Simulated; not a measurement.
`C[O][In]([Cl])[Cl]` + `[F][Hf]([F])([F])[Br]` → `C[O][In]([Cl])[Br]` + `[F][Hf]([F])([F])[Cl]` at 298.15 K and 1 bar (redistribution).

Computed with an electronic-structure code on PBE0-D4/def2-TZVP structures; ΔE is electronic, products minus reactants. CBS: MP2 limit from def2 TZ/QZ plus the TZ coupled-cluster correction, frozen cores. Elements past krypton have def2 core potentials. For Br, Hf, In outer-core shells are correlated without core-valence functions, which leaves a few kJ/mol of doubt a bond. Scalar relativity is left out up to krypton. One conformer a species, not always the lowest.

```json
{"species": "`C[O][In]([Cl])[Cl]`", "CCSD(T)/CBS energy (Eh)": "-1224.50245", "H − E (kJ/mol)": "137.7", "S (J/(mol·K))": "402.7"}
{"species": "`[F][Hf]([F])([F])[Br]`", "CCSD(T)/CBS energy (Eh)": "-2920.92444", "H − E (kJ/mol)": "38.6", "S (J/(mol·K))": "363.4"}
{"species": "`C[O][In]([Cl])[Br]`", "CCSD(T)/CBS energy (Eh)": "-3338.04885", "H − E (kJ/mol)": "137.4", "S (J/(mol·K))": "415.4"}
{"species": "`[F][Hf]([F])([F])[Cl]`", "CCSD(T)/CBS energy (Eh)": "-807.38599", "H − E (kJ/mol)": "38.9", "S (J/(mol·K))": "351.9"}
```

H − E and S are ideal-gas, rigid-rotor, harmonic terms from PBE0-D4/def2-TZVP, for one conformer and one mirror image of each species. 1 Eh = 2625.50 kJ/mol, R = 8.31446 J/(mol·K).

Question: By hand: ΔE, ΔH, ΔS and ΔG.

Answer: ΔE = (-3338.04885) + (-807.38599) − (-1224.50245) − (-2920.92444) = -0.00795 Eh = -20.9 kJ/mol. Δ(H − E) = 137.4 + 38.9 − 137.7 − 38.6 = 0.0, so ΔH = -20.9 kJ/mol. ΔS = 415.4 + 351.9 − 402.7 − 363.4 = 1.2 J/(mol·K). ΔG = -20.9 − 298.15 × (1.2)/1000 = -21.3 kJ/mol.

Question: By hand: the equilibrium constant, and the temperature at which ΔG would vanish if ΔH and ΔS stayed fixed.

Answer: log₁₀ K = −ΔG/(RT ln 10) = 3.7. ΔH and −TΔS have one sign here, so there is no such temperature. One of them is within its doubt of zero, so this could turn.

The number of gas molecules stays the same, so ΔS is small and ΔH decides. A doubt of 5 kJ/mol in ΔE shifts log₁₀ K by 0.9 here. Other conformers and mirror images would add mixing entropy, several J/(mol·K) or more a flexible species. Modes under 60 cm⁻¹, often nearly free rotors, make the harmonic entropy too high. These are equilibria of isolated gas molecules and say nothing of rates. Largest T1 diagnostic: 0.016 (customary marks: 0.02 for closed shells, 0.045 for open ones).

Wall times of runs on species here (5 to 8 atoms): PBE0-D4/def2-TZVP relaxation (4 runs), 8.5 to 32 s each on 2 to 4 threads, plus one NVIDIA H100 GPU for one of the runs; PBE0-D4/def2-TZVP vibrational analysis (4 runs), 42 s to 2.4 min each on 2 to 4 threads, plus one NVIDIA H100 GPU for one of the runs. They ran on various AMD EPYC and Arm Neoverse processors. The hosts and some GPUs were shared, so the times are rough. The program was a development build.
